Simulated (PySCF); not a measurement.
Si(H)(Me)2(Cl) (C2H7ClSi), SMILES C[SiH](C)Cl.

Geometry optimised at r2SCAN-D4/def2-SVP.

Two levels are set side by side: PBE/def2-TZVP (PySCF) and CAM-B3LYP/def2-TZVP (PySCF). Same geometry, gas phase. Differences are taken from unrounded values.

```json
[
 {"quantity": "orbital gap (eV)", "CAM-B3LYP": "11.69", "PBE": "7.13", "PBE minus CAM-B3LYP": "-4.56"},
 {"quantity": "highest occupied level (eV)", "CAM-B3LYP": "-9.89", "PBE": "-7.17", "PBE minus CAM-B3LYP": "2.73"},
 {"quantity": "lowest empty level (eV)", "CAM-B3LYP": "1.80", "PBE": "-0.04", "PBE minus CAM-B3LYP": "-1.84"},
 {"quantity": "dipole moment (D)", "CAM-B3LYP": "2.15", "PBE": "2.08", "PBE minus CAM-B3LYP": "-0.07"},
 {"quantity": "mean polarisability (bohr³)", "CAM-B3LYP": "61.2", "PBE": "63.8", "PBE minus CAM-B3LYP": "2.7"}
]
```

PBE's occupied levels lie high since its potential decays too fast outside the molecule; exact exchange lowers them and widens the gap. Loosely held outer electrons make PBE densities more polarisable. Differences between two approximate levels are no errors against the true value.

Rough cost on one machine, each run with all the roots and properties that it gave: CAM-B3LYP against PBE within a factor of 2.
